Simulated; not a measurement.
One change: `CNB(Cl)Cl` becomes `CCB(Cl)Cl`.

PBE0-D4/def2-TZVP geometries, multiplicity 1. Each molecule was computed in one conformer, which needn't be the lowest.

| property | `CNB(Cl)Cl` |
| --- | --- |
| HOMO energy (PBE0/def2-TZVPP) / eV | -7.93 |
| HOMO energy (B3LYP/def2-TZVPP) / eV | -7.69 |
| size of the dipole moment (B3LYP/def2-TZVPP) / D | 3.00 |
| HOMO–LUMO gap (B3LYP/def2-TZVPP) / eV | 7.76 |
| LUMO energy (PBE0/def2-TZVPP) / eV | 0.26 |
| HOMO–LUMO gap (ωB97M-V/def2-TZVPP) / eV | 12.31 |

(1) What does the change do to each property? (Estimate.)

Answers

(1) The calculation gave: 
| property | `CCB(Cl)Cl` | shift |
| --- | --- | --- |
| HOMO energy (PBE0/def2-TZVPP) / eV | -8.87 | -0.94 |
| HOMO energy (B3LYP/def2-TZVPP) / eV | -8.61 | -0.92 |
| size of the dipole moment (B3LYP/def2-TZVPP) / D | 1.45 | -1.55 |
| HOMO–LUMO gap (B3LYP/def2-TZVPP) / eV | 7.26 | -0.50 |
| LUMO energy (PBE0/def2-TZVPP) / eV | -1.17 | -1.43 |
| HOMO–LUMO gap (ωB97M-V/def2-TZVPP) / eV | 12.06 | -0.25 |

With PBE0 the HOMO falls by 0.94 eV and the LUMO falls by 1.43 eV, so the gap narrows by about 0.49 eV. PBE moves the HOMO by -0.88 eV and ωB97M-V by -0.94 eV. The zero-point energy changes by 24.7 kJ/mol with +3 modes. Dipoles are sizes alone; their direction can turn.

B3LYP here is the variant with VWN-RPA as its local correlation; programs differ in this.

Positive LUMOs are unbound, so they and the gaps depend on the basis.

Wall times of runs on species here (9 to 10 atoms): PBE0-D4/def2-TZVPP single point (2 runs), 2.4 to 3.2 s each; B97M-V/def2-TZVPP single point (2 runs), 7.5 to 8.5 s each; PBE0-D4/def2-TZVP relaxation (2 runs), 18 to 32 s each; PBE0-D4/def2-TZVP vibrational analysis (2 runs), 92 s to 2.4 min each. They ran on 4 threads of Arm Neoverse V1 or Arm Neoverse V2. The hosts were shared, so the times are rough. The program was a development build.
